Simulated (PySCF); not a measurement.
Some computed properties have been withheld. Give your best values.

Compound: C₅H₅F₃.
SMILES: `FC(F)=C(F)C1CC1`

Conformer (atom-mapped SMILES and torsion angles): `[F:1][C:2]([F:3])=[C:4]([F:5])[CH:6]1[CH2:7][CH2:8]1`: C2–C4–C6–C7 148°.

```csv
property,level,value
"rotational constants A, B, C",PBE0-D3(BJ)/def2-SVP,"4.032, 1.336, 1.089 GHz"
dipole moment,CAM-B3LYP/def2-SVPD,?
HOMO energy,CAM-B3LYP/def2-SVPD,?
LUMO energy,CAM-B3LYP/def2-SVPD,?
lowest singlet excitation,TDDFT CAM-B3LYP/def2-SVPD,"6.28 eV (197 nm, f = 0.010)"
strongest line among the 10 lowest singlet transitions,TDDFT CAM-B3LYP/def2-SVPD,?
lowest triplet excitation (Tamm–Dancoff),TDA CAM-B3LYP/def2-SVPD,4.33 eV
static isotropic polarisability,CAM-B3LYP/def2-SVPD,?
vertical ionisation energy,ΔSCF CAM-B3LYP/def2-SVPD,9.16 eV
electronic spatial extent ⟨r²⟩ about the centre of nuclear charge,CAM-B3LYP/def2-SVPD,?
13C chemical shifts (computed TMS as zero) by class,GIAO PBE0/pcSseg-1,"162.5 (1 C), 134.3 (1 C), 8.7 (1 C), 5.3 (2 C) ppm"
1H chemical shifts (computed TMS as zero) by class,GIAO PBE0/pcSseg-1,"1.38 (1 H), 0.82 (2 H), 0.78 (2 H) ppm"
"isotropic shieldings of nuclei other than C and H, by class",GIAO PBE0/pcSseg-1,?
largest of the computed one-bond spin–spin couplings (means over like bonds),"B3LYP/pcJ-1, spin–dipole term left out for some pairs","19F–13C -361.3, 19F–13C -347.0, 19F–13C -296.2, 13C–1H +171.7 (×2), 13C–1H +171.2 (×2), 13C–1H +169.9, 13C–13C +153.0, 13C–13C +73.9 Hz"
core binding energies,"ΔSCF SCAN, pcX-2 on the ionised atom, pcseg-1 elsewhere, spin-free X2C","C1s 290.9 (×2), C1s 291.5, C1s 293.2, C1s 294.9, F1s 693.4, F1s 694.0, F1s 694.1 eV"
```

Gas-phase values; electronic properties from PySCF, density fitting. Geometry: PBE0-D3(BJ)/def2-SVP, one conformer, isolated molecule.

**Question.** What are the isotropic shieldings of nuclei other than C and H, by class?

**Answer.** 283 (1 F), 312 (1 F), 382 (1 F) ppm.

**Question.** The LUMO energy?

**Answer.** 1.15 eV.

**Question.** What is the HOMO energy?

**Answer.** -8.25 eV.

**Question.** The static isotropic polarisability?

**Answer.** 61.4 au.

**Question.** What is the strongest line among the 10 lowest singlet transitions?

**Answer.** S3 at 7.34 eV (169 nm, f = 0.430).

**Question.** Give the dipole moment.

**Answer.** 2.21 D.

**Question.** The electronic spatial extent ⟨r²⟩ about the centre of nuclear charge?

**Answer.** 1015 bohr².

The vertical singlet–triplet gap S1 − T1 is 1.95 eV (TDDFT singlet less Tamm–Dancoff triplet). No computed singlet falls in the visible range (750 to 380 nm, 1.65 to 3.26 eV); S1 lies 3.02 eV above its blue end. With B = h/(8π²I), that is 505.379 GHz u Å² over I, the principal moments of inertia are 125.4, 378.3 and 463.9 u Å² (most abundant isotopes); the inertial defect Ic − Ia − Ib is -39.8 u Å² (zero for a rigid planar frame, negative otherwise). The dipole equals about 7.4 × 10⁻³⁰ C·m (1 D = 3.33564 × 10⁻³⁰ C·m). The ΔSCF ionisation energy exceeds −ε(HOMO) by 0.91 eV with CAM-B3LYP. The 10 singlets span 6.28 to 9.16 eV, and their oscillator strengths add up to 0.71.

Time and hardware: 5 timed runs behind this (inputs of 13 atoms) took 21 s to 1.9 min of wall time each (median 65 s), on one thread (processor not recorded). Among them: PBE0/pcSseg-1 NMR shielding, 21 s; PBE0-D3(BJ)/def2-SVP geometry optimisation, 60 s; TDDFT CAM-B3LYP/def2-SVPD, 95 s; B3LYP/pcJ-1 indirect spin-spin coupling, 1.9 min. The times give a sense of scale, and aren't a controlled comparison.
